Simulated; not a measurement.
Reactions of `[OH][Ga]([SH])[O][SiH3]`.

Computed with an electronic-structure code on PBE0-D4/def2-TZVP structures; ΔE is electronic, products minus reactants. CCSD(T)/CBS is the MP2 limit (def2-TZVPP, def2-QZVPP) plus CCSD(T) − MP2 in def2-TZVPP, frozen cores. This one scheme is used for every species, atoms too. DFT in def2-TZVPP. No spin–orbit coupling; open shells (•) take unrestricted orbitals. Spin–orbit coupling would lower the free atoms: a little for O, S, Si; clearly for Ga. Bonds to Br, Ga, Ge are less sure, by a few kJ/mol each and by 10 to 20 or more in all where they break to atoms, as the def2 sets lack core-valence functions. Scalar relativity is left out up to krypton. One conformer a species, not always the lowest.

```json
{"reaction": "`[OH][Ga]([SH])[O][SiH3]` + H₂ → `[SiH3][O][GaH][SH]` + H₂O", "CCSD(T)/CBS(def2) (kJ/mol)": "31"}
{"reaction": "`[OH][Ga]([SH])[O][SiH3]` + HCl → `[OH][Ga]([Cl])[O][SiH3]` + H₂S", "CCSD(T)/CBS(def2) (kJ/mol)": "?"}
{"reaction": "`[OH][Ga]([SH])[O][SiH3]` + H–F → `[OH][Ga]([F])[SH]` + `O[SiH3]`", "CCSD(T)/CBS(def2) (kJ/mol)": "-6"}
{"reaction": "`[OH][Ga]([SH])[O][SiH3]` + `OC(F)F` → `FC(F)O[SiH3]` + `[OH][Ga]([OH])[SH]`", "CCSD(T)/CBS(def2) (kJ/mol)": "20"}
{"reaction": "`[OH][Ga]([SH])[O][SiH3]` + `[GaH2][GeH3]` → `[SiH3][GeH2][GaH2]` + `[OH][Ga]([OH])[SH]`", "CCSD(T)/CBS(def2) (kJ/mol)": "?"}
{"reaction": "`[OH][Ga]([SH])[O][SiH3]` + `CNC` → `C[N](C)[Ga]([OH])[SH]` + `O[SiH3]`", "CCSD(T)/CBS(def2) (kJ/mol)": "33"}
{"reaction": "`[OH][Ga]([SH])[O][SiH3]` + CH₃OH → `C[O][Ga]([SH])[O][SiH3]` + H₂O", "CCSD(T)/CBS(def2) (kJ/mol)": "1"}
{"reaction": "`[OH][Ga]([SH])[O][SiH3]` + HBr → `[OH][Ga]([Br])[O][SiH3]` + H₂S", "CCSD(T)/CBS(def2) (kJ/mol)": "?"}
{"reaction": "`[OH][Ga]([SH])[O][SiH3]` → Ga• + 5 H• + 2 O• + S• + Si•", "CCSD(T)/CBS(def2) (kJ/mol)": "3331"}
{"reaction": "`[OH][Ga]([SH])[O][SiH3]` + H₂O → `[OH][Ga]([OH])[SH]` + `O[SiH3]`", "CCSD(T)/CBS(def2) (kJ/mol)": "18"}
```

(1) Fill in the missing values. (Estimate.)

Largest T1 diagnostic: 0.014, for `[OH][Ga]([F])[SH]`.

Answers

(1) Computed: `[OH][Ga]([SH])[O][SiH3]` + HCl → `[OH][Ga]([Cl])[O][SiH3]` + H₂S: -21.7 kJ/mol; `[OH][Ga]([SH])[O][SiH3]` + `[GaH2][GeH3]` → `[SiH3][GeH2][GaH2]` + `[OH][Ga]([OH])[SH]`: +72.4 kJ/mol; `[OH][Ga]([SH])[O][SiH3]` + HBr → `[OH][Ga]([Br])[O][SiH3]` + H₂S: -34.5 kJ/mol.

Wall times of runs on species here (2 to 14 atoms): PBE0-D4/def2-TZVPP single point (21 runs), 0.05 to 8.5 s each on 2 to 4 threads, plus one NVIDIA H100 GPU for 2 of the runs; MP2/def2-QZVPP single point (11 runs), 3.9 to 34 s each on 2 to 4 threads, plus one NVIDIA H100 GPU for 5 of the runs; CCSD(T)/def2-QZVPP single point (10 runs), 0.15 to 87 s each on 2 threads, plus one NVIDIA H100 GPU for 3 of the runs; PBE0-D4/def2-TZVP vibrational analysis (16 runs), 0.15 s to 3.5 min each on 2 to 4 threads, plus one NVIDIA H100 GPU for 3 of the runs. They ran on various AMD EPYC, Arm Neoverse and Intel Xeon processors (where recorded). Some hosts and some GPUs were shared with other jobs. The program was a development build.
